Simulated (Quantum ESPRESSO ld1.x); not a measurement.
Np XXVII, configuration [Kr] 4d10 4f14 5s2 5p5 (the NIST ground configuration). Calculated with ld1.x of Quantum ESPRESSO 7.5: scalar-relativistic Kohn-Sham, relativistic LDA (MacDonald-Vosko exchange, VWN5 correlation), spin-unpolarised, spherical densities, point nucleus. Some entries of the table are withheld. Estimate them.

orbital  occ.  eigenvalue (Ry)  r(max) (bohr)  <r^2> (bohr^2)
1s          2         -8746.29         0.0080       0.0002558
2s          2         -1683.84          0.048        0.003814
2p          6         -1403.87          0.041        0.003426
3s          2              (1)          0.135         0.02437
3p          6              (2)          0.138         0.02619
3d         10              (3)          0.112         0.02176
4s          2         -153.732          0.300          0.1112
4p          6         -128.167          0.320          0.1294
4d         10         -102.942          0.322          0.1391
4f         14         -76.3313          0.277          0.1332
5s          2         -67.7562          0.601          0.4237
5p          5         -58.7829          0.657          0.5045

Answer. 
(1) 3s eigenvalue (Ry): -463.174
(2) 3p eigenvalue (Ry): -385.547
(3) 3d eigenvalue (Ry): -319.596

Time and hardware: the run behind this needed 1.4 s of wall time on one thread (processor not recorded).
